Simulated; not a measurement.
Results of a calculation; reference values are marked as such.
All-electron atom: Hg11+ in [Xe] 4f14 5d1.

Code: a radial shooting solver on a logarithmic mesh with Libxc functionals. Model: scalar-relativistic Kohn-Sham, SCAN, spin-unpolarised, spherical densities, finite nucleus; meta-GGA in the generalised Kohn-Sham scheme; Fermi nuclear charge, rms radius 5.4648 fm.

Energy parts (Ry):
total: -39173.4101
kinetic: 43960.5871
electron-nucleus: -96557.1431
Hartree: 14152.1867
exchange-correlation: -729.0408

Orbitals (lengths in bohr, moments of r in powers of bohr):
| orbital | occ. | eigenvalue (Ry) | <r^2> | <r^4> |
|---|---|---|---|---|
| 1s | 2 | -6132.590 | 0.0003810 | 3.999e-07 |
| 2s | 2 | -1101.276 | 0.005792 | 0.00005820 |
| 2p | 6 | -951.6096 | 0.004897 | 0.00004763 |
| 3s | 2 | -273.4204 | 0.03726 | 0.002092 |
| 3p | 6 | -229.9306 | 0.03843 | 0.002316 |
| 3d | 10 | -184.0642 | 0.03189 | 0.001785 |
| 4s | 2 | -71.86349 | 0.1792 | 0.04625 |
| 4p | 6 | -57.52402 | 0.2045 | 0.06168 |
| 4d | 10 | -40.43622 | 0.2309 | 0.08393 |
| 4f | 14 | -21.53824 | 0.2699 | 0.1403 |
| 5s | 2 | -22.63808 | 0.8403 | 0.9857 |
| 5p | 6 | -18.45713 | 1.034 | 1.504 |
| 5d | 1 | -13.30157 | 1.415 | 2.888 |

The highest occupied level is 5d at -180.98 eV. Summed over all electrons, <r^2> = 17.64 bohr^2, which gives a Langevin (diamagnetic) susceptibility term of -14 x 10^-6 cm^3/mol. The density falls to 0.001 e/bohr^3 at r = 2.23 bohr. For comparison, the ionisation energy in NIST's Atomic Spectra Database is 193 eV (semi-empirical). In exact Kohn-Sham theory the highest level is minus the ionisation energy, but local and semilocal functionals leave it too shallow, through self-interaction and a potential that decays too fast; potentials with the right tail come closer. The electron density at the nucleus is 2.5e+06 e/bohr^3 (large components only).

Beside tabulated values, note that spin-unpolarised runs miss the spin-polarisation part of the exchange energy of open shells.

Empty levels of this run are not shown, since the potential may be unsettled where no density lies.

Time and hardware: the calculation behind this took 0.13 s on one thread of Arm Neoverse V2. The host was shared with other jobs, which can slow a run.
